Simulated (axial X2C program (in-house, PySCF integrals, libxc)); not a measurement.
# A run on MnAt⁺ without results

A two-component calculation with an in-house all-electron X2C program for linear molecules (integrals from PySCF).

Input and command:
```json
{"zs": [85, 25], "q": 1, "bas": ["dyall-acv3z", "dyall-acv3z"], "r0": 2.66, "eom": "ea", "thr": -1.0, "nmax": 92, "grid": [1, 0.96, 1.045, 0.92, 1.09, 1.15]}
```
```bash
python soeom.py task.json out
```

Keys: zs atomic numbers; q charge; bas basis sets; r0 starting distance in Å; eom kind of EOM run; thr threshold in hartree for freezing inner shells (an s shell follows its p shell); nmax most natural virtual spinors; grid distances as factors.

Outcome:

The program refused: none of the low determinants of the reference species is a closed shell, which the EOM method needs.
